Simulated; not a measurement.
Consider the substitution at a C–B bond: `CBCOC` + `[SH][In]([Cl])[Cl]` → `C[S][In]([Cl])[Cl]` + `BCOC`.

Isolated molecules relaxed with PBE0-D4/def2-TZVP; ΔE leaves out vibrations. CCSD(T)/CBS adds triple-zeta CCSD(T) − MP2 to the extrapolated MP2 energy (def2 sets, frozen cores). Functionals use def2-TZVPP. def2 core potentials past Kr. For In outer-core shells are correlated without core-valence functions, which leaves a few kJ/mol of doubt a bond. Each species was taken in one conformer, which may not be the lowest.

`CBCOC`:

Z-matrix (Å, degrees):
```
C
B 1 1.550
H 1 1.091 2 113.9
H 1 1.102 2 105.3 3 -116.3
H 1 1.092 2 114.0 3 128.5
C 2 1.558 1 123.6 3 21.3
H 2 1.203 1 120.9 3 -161.2
O 6 1.405 2 114.4 1 -1.8
H 6 1.108 2 108.4 1 122.5
H 6 1.108 2 107.8 1 -125.6
C 8 1.399 6 112.8 2 -179.6
H 11 1.100 8 111.5 6 60.4
H 11 1.100 8 111.6 6 -60.6
H 11 1.091 8 107.8 6 179.9
```

`[SH][In]([Cl])[Cl]`:

```xyz
5

S     0.074   -1.201   -1.475
In    0.281    0.400    0.238
Cl    2.107    1.795    0.384
Cl   -1.354    0.633    1.851
H    -1.109   -1.627   -0.997
```

`C[S][In]([Cl])[Cl]`:

```xyz
8

C     0.280   -1.465    0.264
S     0.931    0.026    1.084
In   -0.171    1.711   -0.125
Cl   -1.615    1.101   -1.834
Cl    0.074    3.971    0.256
H     0.547   -1.492   -0.791
H     0.753   -2.307    0.771
H    -0.799   -1.545    0.375
```

`BCOC`:

```xyz
11

B    -1.486   -0.282   -1.322
C    -0.144   -0.070   -0.584
O    -0.247    0.049    0.809
C     0.995    0.239    1.428
H    -2.528   -0.338   -0.743
H    -1.451   -0.390   -2.514
H     0.533   -0.903   -0.866
H     0.349    0.821   -1.026
H     1.673   -0.605    1.240
H     0.821    0.320    2.502
H     1.485    1.158    1.076
```

| level | ΔE (kJ/mol) |
| --- | --- |
| r2SCAN-D4 | 75.3 |
| ωB97X-V | 71.8 |
| B2PLYP | 71.9 |
| r2SCAN | 75.4 |
| HF/def2-TZVPP | 70.6 |
| CCSD(T)/def2-TZVPP | 73.0 |
| MP2/def2-QZVPP | 69.9 |
| HF/CBS(def2) | 70.3 |

(1) What does CCSD(T)/CBS give? (Estimate.)

Largest T1 diagnostic among the species: 0.013.

## Answers

(1) The program gave: +70.3 kJ/mol. The listed levels differ from it by 5.0, 1.5, 1.6, 5.1, 0.3, 2.7, -0.4, 0.0 kJ/mol.

CCSD(T)/CBS has its own doubt, a few kJ/mol and more with outer-core shells, so smaller differences from it don't rank the levels.

Wall times of runs on species here (5 to 14 atoms): PBE0-D4/def2-TZVPP single point (4 runs), 2.4 to 4.4 s each; r2SCAN-D4/def2-TZVPP single point (4 runs), 4 to 7.5 s each; wB97X-V/def2-TZVPP single point (4 runs), 7 to 11 s each; PBE0-D4/def2-TZVP relaxation (4 runs), 20 to 99 s each; PBE0-D4/def2-TZVP vibrational analysis (3 runs), 1.9 to 2.8 min each; CCSD(T)/def2-TZVPP single point (4 runs), 90 s to 3.8 min each. They ran on 2 to 4 threads of Arm Neoverse V1 or Arm Neoverse V2 (where recorded). Some hosts were shared, so the times are rough. The program was a development build.
